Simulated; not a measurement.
Results of a calculation; reference values are marked as such.
Rf2+, configuration [Rn] 5f13 6d1 7s2 (not the ground configuration).

Level of theory: Dirac Kohn-Sham, LDA (Slater exchange, Perdew-Wang correlation), spin-unpolarised, spherical densities, point nucleus; open shells fill j = l - 1/2 first (a radial shooting solver on a logarithmic mesh with Libxc functionals).

Energy parts (eV):
total: -1054678.23
kinetic: 1414775.98
electron-nucleus: -2836108.00
Hartree: 382622.35
exchange-correlation: -15968.56

Orbitals (lengths in bohr, moments of r in powers of bohr; <r^-3> diverges for s and p1/2):
\begin{tabular}{lrrrr}
orbital & occ. & eigenvalue (eV) & <r^2> & <r^-3> \\ \hline
1s1/2 & 2 & -157696.1 & 0.0001801 & - \\
2s1/2 & 2 & -30958.75 & 0.002598 & - \\
2p1/2 & 2 & -29944.77 & 0.001735 & - \\
2p3/2 & 4 & -22742.06 & 0.002889 & 55660 \\
3s1/2 & 2 & -8125.427 & 0.01699 & - \\
3p1/2 & 2 & -7669.560 & 0.01506 & - \\
3p3/2 & 4 & -5957.229 & 0.02107 & 14590 \\
3d3/2 & 4 & -5281.114 & 0.01555 & 2629 \\
3d5/2 & 6 & -4963.852 & 0.01711 & 1863 \\
4s1/2 & 2 & -2231.606 & 0.07703 & - \\
4p1/2 & 2 & -2020.294 & 0.07572 & - \\
4p3/2 & 4 & -1547.018 & 0.1009 & 4114 \\
4d3/2 & 4 & -1226.234 & 0.09722 & 715.2 \\
4d5/2 & 6 & -1144.615 & 0.1047 & 490.2 \\
4f5/2 & 6 & -721.6415 & 0.09263 & 129.6 \\
4f7/2 & 8 & -698.4410 & 0.09599 & 119.0 \\
5s1/2 & 2 & -548.5821 & 0.3078 & - \\
5p1/2 & 2 & -459.5412 & 0.3256 & - \\
5p3/2 & 4 & -331.7223 & 0.4341 & 1103 \\
5d3/2 & 4 & -204.6594 & 0.5120 & 167.4 \\
5d5/2 & 6 & -186.0040 & 0.5547 & 112.1 \\
6s1/2 & 2 & -100.4360 & 1.422 & - \\
6p1/2 & 2 & -72.3380 & 1.717 & - \\
6p3/2 & 4 & -50.4548 & 2.490 & 175.8 \\
5f5/2 & 6 & -43.0287 & 0.9777 & 18.23 \\
5f7/2 & 7 & -39.9121 & 1.037 & 16.27 \\
7s1/2 & 2 & -21.4721 & 8.411 & - \\
6d3/2 & 1 & -20.9467 & 4.931 & 14.26 \\
6d5/2 & 0 & -19.4126 & 5.505 & 9.054 \\
\end{tabular}

The highest occupied level is 6d3/2 at -20.947 eV. Summed over all electrons, <r^2> = 62.88 bohr^2, which gives a Langevin (diamagnetic) susceptibility term of -49.8 x 10^-6 cm^3/mol. The density falls to 0.001 e/bohr^3 at r = 4.24 bohr.

The calculation behind this took 0.21 s of wall time on one thread of AMD EPYC 7R43. The host was shared, so the time is rough.
